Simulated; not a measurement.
The selenium ion Se13+, configuration [Ne] 3s2 3p5.75 3d3 4s0.25 (fractional occupations, a model configuration).

All-electron calculation, scalar-relativistic Kohn-Sham, r2SCAN, spin-polarised, spherical densities, finite nucleus; open shells are filled with parallel spins first; meta-GGA in the generalised Kohn-Sham scheme; Fermi nuclear charge, rms radius 4.14 fm. Program: a radial shooting solver on a logarithmic mesh with Libxc functionals.

Energy parts (eV):
part                       energy
total                  -63971.262
kinetic                 65343.078
electron-nucleus      -145736.682
Hartree                 18465.548
exchange-correlation    -2043.207

Orbitals (lengths in bohr, moments of r in powers of bohr):
orbital,occ.,eigenvalue (eV),<1/r>,<r^2>
1s up,1,-12944.89,34.55,0.002619
1s down,1,-12944.47,34.55,0.002619
2s up,1,-2031.124,7.665,0.04491
2s down,1,-2024.702,7.683,0.04471
2p up,3,-1834.403,7.485,0.03562
2p down,3,-1829.377,7.500,0.03542
3s up,1,-574.8826,2.740,0.3158
3s down,1,-565.2415,2.714,0.3196
3p up,3,-511.1346,2.624,0.3181
3p down,2.75,-501.1507,2.599,0.3224
3d up,3,-411.6112,2.443,0.2873
3d down,0,-400.2585,2.427,0.2925
4s up,0.25,-246.2926,1.252,1.414
4s down,0,-237.6191,1.251,1.441
4p up,0,-224.0870,1.193,1.517
4p down,0,-215.4438,1.182,1.571
5s up,0,-132.5236,0.7925,3.879

The highest occupied level is 4s up at -246.29 eV. The configuration is held as typed, so some empty levels lie below it. Summed over all electrons, <r^2> = 3.999 bohr^2, which gives a Langevin (diamagnetic) susceptibility term of -3.17 x 10^-6 cm^3/mol. Spin moment in Bohr magnetons: 3.5. The density falls to 0.001 e/bohr^3 at r = 1.83 bohr.

Run time: the run behind this took 0.15 s on one thread (processor not recorded).
